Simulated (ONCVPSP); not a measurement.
**How hard is this U ONCV potential?**

uranium, optimised norm-conserving Vanderbilt (ONCV), made with ONCVPSP 4.0.1 (PBE, scalar-relativistic). Core [Xe] 4f14 5d10, reference 5f2.5 6s2 6p6 6d1.5 7s2. Waves: 6s+7s: rc 2.55 bohr, ncon 4, nbas 7, qcut 5.7 1/bohr, 2 projectors; 6p: rc 2.90 bohr, ncon 4, nbas 9, qcut 5.9 1/bohr, 2 projectors, debl 2.4 Ha; 6d: rc 4.00 bohr, ncon 4, nbas 9, qcut 3.7 1/bohr, 2 projectors, debl 0.4 Ha; 5f: rc 1.80 bohr, ncon 3, nbas 7, qcut 10.3 1/bohr, local. Local part: the f channel. Core correction: Teter function, parameters optimised by the program.

Q: For each optimised wave give the share of its norm inside rc, the residual kinetic energy above qcut (Ha) and the cutoffs (Ha) for errors of 10, 1, 0.1 and 0.01 mHa per electron.

A:

```csv
wave,norm inside rc,residual KE,10 mHa,1 mHa,0.1 mHa,0.01 mHa
6s,0.977,1.3e-07,7.0,9.6,11.6,13.3
7s,0.114,2.2e-07,6.0,9.3,11.8,13.6
6p,0.950,2.5e-09,3.6,6.8,10.3,12.4
p projector 2,0.168,5.8e-08,4.1,9.7,12.4,14.2
6d,0.784,4.1e-07,3.2,4.4,5.2,6.0
d projector 2,0.275,1.1e-06,3.4,4.6,5.4,6.3
5f,0.765,1.2e-07,31.5,37.6,42.7,46.5
```

The occupied waves need 38 Ha and 43 Ha for 1 and 0.1 mHa. Note: ghosts flagged at negative energy: s at -134.0 eV, d at -94.0 eV; GHOST(+) flagged for p at 11.8 eV. A true bound ghost makes a file unfit for plane-wave use.

Cost: the ONCVPSP run behind this needed 8.8 s of wall time on one thread (processor not recorded).
